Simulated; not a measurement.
Consider the formal exchange of groups at the Sn–F bond: `[F][Sn]([F])([F])[I]` + CH₄ → `[CH3][Sn]([F])([F])[I]` + H–F.

Isolated molecules relaxed with PBE0-D4/def2-TZVP; ΔE leaves out vibrations. CCSD(T)/CBS adds triple-zeta CCSD(T) − MP2 to the extrapolated MP2 energy (def2 sets, frozen cores). This one scheme is used for every species. Functionals use def2-TZVPP. def2 core potentials past Kr. For I, Sn outer-core shells are correlated without core-valence functions, which leaves a few kJ/mol of doubt a bond.

`[F][Sn]([F])([F])[I]`:

Cartesian coordinates in Å:
```
F -1.293 -1.126 0.862
Sn -0.067 -0.007 -0.037
F 0.108 -0.734 -1.770
F -0.958 1.642 -0.265
I 2.210 0.225 1.210
```

CH₄:

```xyz
5

C     0.000    0.000    0.000
H    -0.525   -0.846    0.442
H     0.135    0.777    0.752
H    -0.583    0.396   -0.831
H     0.974   -0.327   -0.363
```

`[CH3][Sn]([F])([F])[I]`:

Z-matrix (Å, degrees):
```
C
Sn 1 2.112
H 1 1.089 2 108.9
H 1 1.089 2 108.9 3 -120.4
H 1 1.089 2 107.7 3 119.8
F 2 1.908 1 109.6 3 -175.4
F 2 1.908 1 109.6 3 -63.6
I 2 2.641 1 119.4 3 60.5
```

H–F:

Z-matrix (Å, degrees):
```
F
H 1 0.920
```

```csv
species,ωB97X-V energy (Eh)
`[F][Sn]([F])([F])[I]`,-811.68495
CH₄,-40.51649
`[CH3][Sn]([F])([F])[I]`,-751.73002
H–F,-100.45411
```

Task: Work out ΔE.

Result: ΔE = (-751.73002) + (-100.45411) − (-811.68495) − (-40.51649) = 0.01731 Eh = +45.4 kJ/mol. CCSD(T)/CBS gives +33.8 kJ/mol.

Largest T1 diagnostic among the species: 0.013.

Leaving LDA and LC-ωPBE aside and taking each functional with its dispersion term where it has one, the values, not all of them listed here, spread over 28.1 kJ/mol, from PBE-QIDH to B97M-V. LDA lies −13.2 kJ/mol from PBE without D4. The D4 term adds −5.6 kJ/mol with B3LYP and −3.2 kJ/mol with PBE0; it sums over pairs of atoms, weighted by their polarisabilities, and B3LYP, whose exchange is more repulsive, gets the larger term.

B3LYP here is the variant with VWN-RPA as its local correlation; programs differ in this.

Wall-clock times of runs on species here (2 to 8 atoms): PBE0-D4/def2-TZVPP single point (4 runs), 0.15 to 3.1 s each; wB97X-V/def2-TZVPP single point (4 runs), 0.4 to 8 s each; B97M-V/def2-TZVPP single point (4 runs), 0.45 to 9.5 s each; PBE0-D4/def2-TZVP relaxation (4 runs), 0.76 to 30 s each; PBE0-D4/def2-TZVP vibrational analysis (4 runs), 1.2 s to 2.1 min each; CCSD(T)/def2-TZVPP single point (4 runs), 0.25 s to 5.3 min each. They ran on 2 to 4 threads of Arm Neoverse V1 or Arm Neoverse V2 (where recorded). Some hosts were shared, so the times are rough. The program was a development build.
